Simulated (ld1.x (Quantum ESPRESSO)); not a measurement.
**silicon: ultrasoft pseudisation with PBE, non-relativistic reference atom.**

ld1.x (Quantum ESPRESSO) 7.5 input, shortened:

```
&input
   title='Si', zed=14., rel=0, dft='PBE', iswitch=3,
   config='[Ne] 3s2 3p2 3d-2'
 /
 &inputp
   pseudotype=3, tm=.true., lloc=-2, rcloc=0.75,
   nlcc=.true., rcore=0.65
 /
5
3S  1  0   2.00   0.00  1.65  2.15  0.0
3S  1  0   0.00   0.80  1.65  2.15  0.0
3P  2  1   2.00   0.00  0.60  0.75  0.0
3P  2  1   0.00   1.95  0.60  0.75  0.0
3D  3  2  -2.00   0.30  1.30  1.80  0.0
 &test
   configts(1)='3s2 3p2'
 /
```

All-electron outer shells of the reference configuration (PBE, non-relativistic, ld1.x):

```
shell  level (eV)  outermost node (bohr)  outermost maximum (bohr)
   2p      -95.59                      –                      0.39
   3s      -10.77                   0.72                      1.80
   3p       -4.09                   0.72                      2.17
```

Task: Does the generator finish with these settings?

Result: No. ld1.x (Quantum ESPRESSO) 7.5 stopped with "chargeps: negative rho": the pseudo-density turned negative during the self-consistent test, most likely because a state had been found with a wrong node count and its wave set to zero before. The 3p radius of 0.60 bohr lies inside the outermost node of the all-electron wave at 0.72 bohr. Before that it printed "Warning: n=2, l=1 expected 0 nodes, found 1".

Timing: the run behind this lasted 0.3 s of wall time on one thread (processor not recorded).
